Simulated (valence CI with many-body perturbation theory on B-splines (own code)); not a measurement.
Level structure of Lv33+

Calculated by configuration interaction combined with many-body perturbation theory (CI+MBPT): five valence electrons over a frozen Dirac-Fock core [Xe] 4f14 5d10, a basis of 7 s, 7 p, 7 d, 7 f, 4 g, 2 h functions for each j, with the one-electron correlation potential Σ1, the two-electron term Σ2, the three-electron term Σ3, Breit, model QED; selected CI, second order for the rest (own B-spline code, finite nucleus).

The last digits are not significant, and no measured levels were compared; by estimate large intervals hold to a few tenths of a per cent, small ones and those within an open d or f shell to about a per cent. Among the levels kept, up to 1000 cm⁻¹ of a level comes from second order outside the variational space, and about a tenth of that is noise between levels of different J, which matters for small intervals. The start configuration was taken from a lighter ion of the sequence.

Levels 136 to 180 of 210, with energies above the lowest level, (5f5/2^5) J=5/2. "Leading %" is the weight of the configuration and term that name the level; weights of strongly mixed levels are sums over their largest components and can fall short. In the jj column 3d3/2^4 stands for four electrons in 3d with j = 3/2. Lifetimes count E1, E2, E3, M1 and M2 decay at the calculated energies, and are blank where another channel may lead or the interval is too uncertain; long ones can be off by a factor of two.

```csv
No.,Configuration,Term,J,E (eV),Leading %,Leading jj,Second component,Lifetime
136,5f⁵,⁴K°,11/2,34.288,23,5f5/2^2 5f7/2^3 (91 %),19 % 5f⁵ ⁴G°,
137,5f⁴6s,⁶F,5/2,34.320,38,5f5/2^2 5f7/2^2 6s (89 %),23 % 5f⁴6s ²D,3.36 μs
138,5f⁵,²M°,17/2,34.323,41,5f5/2^2 5f7/2^3 (96 %),37 % 5f⁵ ²L°,98.0 μs
139,5f⁴6s,⁶F,3/2,34.421,35,5f5/2^2 5f7/2^2 6s (90 %),19 % 5f⁴6s ²D,5.45 μs
140,5f⁵,⁴D°,7/2,34.521,33,5f5/2^2 5f7/2^3 (76 %),30 % 5f⁵ ⁴F°,21.1 μs
141,5f⁴6s,⁴I,11/2,34.610,35,5f5/2^2 5f7/2^2 6s (94 %),15 % 5f⁴6s ⁶F,4.51 μs
142,5f⁴6s,⁴I,13/2,34.788,42,5f5/2^2 5f7/2^2 6s (97 %),29 % 5f⁴6s ⁴L,3.58 μs
143,5f⁵,²F°,7/2,34.813,26,5f5/2^2 5f7/2^3 (65 %),17 % 5f⁵ ⁴H°,6.65 μs
144,5f⁴6s,⁴F,9/2,34.890,20,5f5/2^2 5f7/2^2 6s (91 %),14 % 5f⁴6s ⁴H,4.22 μs
145,5f⁵,²D°,3/2,34.953,28,5f5/2^2 5f7/2^3 (87 %),20 % 5f⁵ ⁶P°,22.7 μs
146,5f⁵,²H°,11/2,34.986,38,5f5/2^2 5f7/2^3 (93 %),23 % 5f⁵ ⁴I°,
147,5f⁵,²H°,9/2,35.051,33,5f5/2^2 5f7/2^3 (50 %),23 % 5f⁵ ²G°,12.4 μs
148,5f⁴6s,⁴P,1/2,35.137,62,5f5/2^2 5f7/2^2 6s (95 %),16 % 5f⁴6s ⁶F,2.28 μs
149,5f⁴6s,⁶S,5/2,35.152,36,5f5/2^2 5f7/2^2 6s (86 %),18 % 5f⁴6s ²D,2.97 μs
150,5f⁵,⁴F°,5/2,35.175,24,5f5/2^2 5f7/2^3 (86 %),18 % 5f⁵ ²F°,14.5 μs
151,5f⁵,²L°,15/2,35.340,41,5f5/2^2 5f7/2^3 (96 %),36 % 5f⁵ ⁴I°,22.5 μs
152,5f⁴6s,⁴M,15/2,35.460,33,5f5/2^2 5f7/2^2 6s (99 %),23 % 5f⁴6s ²K,7.06 μs
153,5f⁵,²O°,23/2,35.572,100,5f5/2^2 5f7/2^3 (100 %),,245 μs
154,5f⁵,⁴I°,13/2,35.871,53,5f5/2^2 5f7/2^3 (94 %),20 % 5f⁵ ²I°,27.4 μs
155,5f⁴6s,⁴G,7/2,35.900,30,5f5/2^2 5f7/2^2 6s (92 %),17 % 5f⁴6s ⁴H,1.01 μs
156,5f⁴6s,⁴M,19/2,35.909,62,5f5/2^2 5f7/2^2 6s (98 %),28 % 5f⁴6s ⁴L,20.6 μs
157,5f⁵,²G°,9/2,35.922,33,5f5/2^2 5f7/2^3 (70 %),26 % 5f⁵ ²H°,27.3 μs
158,5f⁵,²F°,7/2,35.980,42,5f5/2^2 5f7/2^3 (94 %),24 % 5f⁵ ⁴F°,27.0 μs
159,5f⁵,⁴F°,5/2,35.991,20,5f5/2^2 5f7/2^3 (87 %),19 % 5f⁵ ⁴G°,18.2 μs
160,5f⁴6s,⁴F,3/2,36.014,38,5f5/2^2 5f7/2^2 6s (96 %),30 % 5f⁴6s ⁶G,5.18 μs
161,5f⁴6s,⁴F,5/2,36.081,46,5f5/2^2 5f7/2^2 6s (96 %),23 % 5f⁴6s ⁴G,2.51 μs
162,5f⁴6s,⁴F,9/2,36.105,27,5f5/2^2 5f7/2^2 6s (88 %),17 % 5f⁴6s ²G,5.91 μs
163,5f⁴6s,⁴L,17/2,36.283,50,5f5/2^2 5f7/2^2 6s (97 %),28 % 5f⁴6s ²L,23.4 μs
164,5f⁴6s,⁴H,11/2,36.474,41,5f5/2^2 5f7/2^2 6s (92 %),31 % 5f⁴6s ⁴I,4.91 μs
165,5f⁵,²H°,11/2,36.493,20,5f5/2^2 5f7/2^3 (82 %),17 % 5f⁵ ⁴I°,15.5 μs
166,5f⁵,²P°,3/2,36.557,31,5f5/2^2 5f7/2^3 (90 %),30 % 5f⁵ ⁴F°,7.19 μs
167,5f⁵,⁴I°,9/2,36.619,38,5f5/2^2 5f7/2^3 (74 %),19 % 5f⁵ ⁴G°,8.53 μs
168,5f⁴6s,⁴I,13/2,36.694,46,5f5/2^2 5f7/2^2 6s (97 %),24 % 5f⁴6s ⁴H,9.16 μs
169,5f⁵,⁴H°,13/2,36.780,38,5f5/2^2 5f7/2^3 (93 %),26 % 5f⁵ ⁴K°,54.8 μs
170,5f⁴6s,⁴F,7/2,36.785,34,5f5/2^2 5f7/2^2 6s (86 %),24 % 5f⁴6s ⁴D,1.98 μs
171,5f⁴6s,⁴F,3/2,36.824,35,5f5/2^2 5f7/2^2 6s (98 %),29 % 5f⁴6s ⁴P,1.51 μs
172,5f⁵,²G°,7/2,36.859,45,5f5/2^2 5f7/2^3 (81 %),23 % 5f⁵ ²F°,5.05 μs
173,5f⁵,²L°,17/2,36.929,87,5f5/2^2 5f7/2^3 (95 %),5 % 5f⁵ ⁴L°,50.8 μs
174,5f⁵,²I°,11/2,36.947,46,5f5/2^2 5f7/2^3 (90 %),32 % 5f⁵ ²H°,
175,5f⁴6s,²L,15/2,37.081,48,5f5/2^2 5f7/2^2 6s (94 %),24 % 5f⁴6s ⁴L,3.13 μs
176,5f⁴6s,⁴S,3/2,37.458,36,5f5/2^2 5f7/2^2 6s (94 %),29 % 5f⁴6s ⁴F,1.00 μs
177,5f⁴6s,²G,9/2,37.460,22,5f5/2^2 5f7/2^2 6s (82 %),16 % 5f⁴6s ²H,1.53 μs
178,5f⁴6s,²L,17/2,37.499,34,5f5/2^2 5f7/2^2 6s (96 %),31 % 5f⁴6s ²M,14.9 μs
179,5f⁵,²H°,9/2,37.669,33,5f5/2^2 5f7/2^3 (88 %),23 % 5f⁵ ⁴H°,10.7 μs
180,5f⁵,²F°,5/2,37.680,37,5f5/2^2 5f7/2^3 (81 %),29 % 5f⁵ ²D°,9.53 μs
```

Where two levels of one J and parity lie close, their mixing, g and order are uncertain.

Run time: the run behind this took 40 min of wall time on one thread of Arm Neoverse N1. The host was shared, so the time is rough.
